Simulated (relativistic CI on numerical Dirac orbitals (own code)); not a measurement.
# Energy levels of Md28+

These numbers are calculated, not measured: Dirac-Coulomb-Breit CI, separate exchange-only KLI orbitals for each configuration, model QED, unscaled Slater integrals (own radial code, finite nucleus).

Configuration list (outside the closed core [Kr] 4d10 4f14): 5s2 5p6 5d5, 5s2 5p6 5d4 5f, 5s2 5p5 5d6, 5s2 5p6 5d4 6s, 5s2 5p6 5d4 5g, 5s 5p6 5d6, 5s2 5p5 5d5 5f, 5s2 5p6 5d4 6p, 5s2 5p6 5d3 5f 6s, 5s2 5p5 5d5 5g, 5s 5p6 5d5 5f, 5s2 5p6 5d3 6s 6p, 5s2 5p6 5d4 6d, 5s2 5p6 5d4 7s, 5s2 5p6 5d3 6s2, 5s2 5p6 5d2 5f 6s2, 5s2 5p6 5d2 5g 6s2, 5s2 5p5 5d3 5f 6s2, 5p6 5d7, 5p5 5d8, 5p5 5d7 5f. Double excitations out of closed p, d and f shells are left out; levels of such configurations are missing from the list, as are those of other unlisted configurations, and high levels can miss mixing partners. These lack a partner that the ground configuration has and come out too high: 5s2 5p5 5d5 5g.

The lowest level is 5s2 5p6 5d5 4P_5/2, with 25 % of that term; Hund's rules for 5s2 5p6 5d5 give 6S with J = 5/2, of which the calculation keeps J, while another term leads.

| No. | Configuration | Term | J | E (cm⁻¹) | % | Next component (%) | Lifetime (s) | jj configuration (%) |
| --- | --- | --- | --- | --- | --- | --- | --- | --- |
| 1 | 5s2 5p6 5d5 | 4P | 5/2 | 0 | 25 | 24 2D |  | 5d5/2 (96) |
| 2 | 5s2 5p6 5d5 | 6S | 5/2 | 126487 | 35 | 22 2F | 1.47e-05 | 5d3/2^3 5d5/2^2 (93) |
| 3 | 5s2 5p6 5d5 | 4G | 7/2 | 153452 | 32 | 23 2F | 2.94e-05 | 5d3/2^3 5d5/2^2 (98) |
| 4 | 5s2 5p6 5d5 | 4D | 3/2 | 158036 | 40 | 27 4P | 1.31e-05 | 5d3/2^3 5d5/2^2 (98) |
| 5 | 5s2 5p6 5d5 | 2H | 11/2 | 158036 | 43 | 32 4G |  | 5d3/2^3 5d5/2^2 (98) |
| 6 | 5s2 5p6 5d5 | 2G | 9/2 | 168753 | 32 | 27 4G | 9.41e-03 | 5d3/2^3 5d5/2^2 (97) |
| 7 | 5s2 5p6 5d5 | 2D | 5/2 | 177489 | 33 | 26 4D | 3.99e-04 | 5d3/2^3 5d5/2^2 (95) |
| 8 | 5s2 5p6 5d5 | 4P | 1/2 | 185368 | 39 | 31 2S | 1.52e-03 | 5d3/2^3 5d5/2^2 (92) |
| 9 | 5s2 5p6 5d5 | 2F | 7/2 | 186875 | 40 | 34 2G | 5.97e-04 | 5d3/2^3 5d5/2^2 (97) |
| 10 | 5s2 5p6 5d5 | 2D | 3/2 | 228980 | 61 | 21 4F | 9.87e-05 | 5d3/2^3 5d5/2^2 (91) |
| 11 | 5s2 5p6 5d5 | 6S | 5/2 | 279560 | 34 | 27 2D | 6.70e-06 | 5d3/2^2 5d5/2^3 (92) |
| 12 | 5s2 5p6 5d5 | 4D | 7/2 | 298233 | 52 | 41 4G | 1.21e-05 | 5d3/2^2 5d5/2^3 (98) |
| 13 | 5s2 5p6 5d5 | 4G | 11/2 | 300527 | 49 | 49 2I | 1.80e-05 | 5d3/2^2 5d5/2^3 (98) |
| 14 | 5s2 5p6 5d5 | 4G | 9/2 | 304907 | 62 | 35 2G | 1.81e-05 | 5d3/2^2 5d5/2^3 (97) |
| 15 | 5s2 5p6 5d5 | 2I | 13/2 | 313739 | 99 | 1 5s2 5p5 5d5 5f 2I | 8.80e-05 | 5d3/2^2 5d5/2^3 (99) |
| 16 | 5s2 5p6 5d5 | 4D | 1/2 | 313913 | 77 | 18 2S | 9.67e-06 | 5d3/2^2 5d5/2^3 (97) |
| 17 | 5s2 5p6 5d5 | 2F | 5/2 | 321196 | 42 | 31 4D | 1.23e-05 | 5d3/2^2 5d5/2^3 (97) |
| 18 | 5s2 5p6 5d5 | 4P | 3/2 | 322139 | 53 | 34 4F | 6.62e-06 | 5d3/2^2 5d5/2^3 (97) |
| 19 | 5s2 5p6 5d5 | 2H | 9/2 | 336854 | 51 | 48 4F | 9.89e-06 | 5d3/2^2 5d5/2^3 (99) |
| 20 | 5s2 5p6 5d5 | 2G | 7/2 | 339201 | 60 | 35 2F | 3.42e-05 | 5d3/2^2 5d5/2^3 (99) |
| 21 | 5s2 5p6 5d5 | 2D | 3/2 | 344847 | 84 | 13 4D | 2.40e-05 | 5d3/2^2 5d5/2^3 (91) |
| 22 | 5s2 5p6 5d5 | 4F | 5/2 | 345258 | 64 | 26 2D | 9.69e-06 | 5d3/2^2 5d5/2^3 (98) |
| 23 | 5s2 5p6 5d5 | 4P | 1/2 | 360403 | 46 | 39 2P | 1.27e-05 | 5d3/2^2 5d5/2^3 (88) |
| 24 | 5s2 5p6 5d5 | 2G | 7/2 | 361795 | 47 | 33 2F | 1.79e-05 | 5d3/2^2 5d5/2^3 (96) |
| 25 | 5s2 5p6 5d5 | 2G | 9/2 | 379121 | 78 | 12 2H | 3.29e-05 | 5d3/2^2 5d5/2^3 (97) |
| 26 | 5s2 5p6 5d5 | 2P | 3/2 | 411414 | 74 | 23 2D | 3.04e-05 | 5d3/2^2 5d5/2^3 (97) |
| 27 | 5s2 5p6 5d5 | 2D | 5/2 | 422098 | 78 | 10 4D | 1.59e-05 | 5d3/2^2 5d5/2^3 (92) |
| 28 | 5s2 5p6 5d5 | 4P | 5/2 | 458544 | 34 | 28 2F | 4.14e-06 | 5d3/2 5d5/2^4 (95) |
| 29 | 5s2 5p6 5d5 | 2F | 7/2 | 478618 | 29 | 28 4F | 6.04e-06 | 5d3/2 5d5/2^4 (98) |
| 30 | 5s2 5p6 5d5 | 2H | 11/2 | 483601 | 55 | 26 2I | 7.53e-06 | 5d3/2 5d5/2^4 (99) |

Energies count from the lowest computed level; lifetimes are radiative, by E1, M1, E2, M2, E3 decay to levels of this space only; some are left blank where a channel outside the calculation adds to the decay or the decay crosses a small, uncertain gap. Filled j subshells are mostly left out of the jj labels.

The mean weight of the leading LS term, summed over parents, in these 30 levels is 52 %, and that of the leading jj configuration (from the same eigenvectors) 96 %, so jj coupling describes them better and the LS labels are nominal.

At this charge energies of transitions that change n are usually good to better than 1 %, and those within a shell (Δn = 0) to a few per cent. Terms inside the open d or f shell come out 10 to 20 % too wide with unscaled integrals.

LS names give the leading component of a level, which can be under half, so a name can repeat, a term be missing and a line seem to break the LS rules.

Run time: the run behind this took 20 s of wall time on one thread of Arm Neoverse V2. The host was shared, so the time is rough.
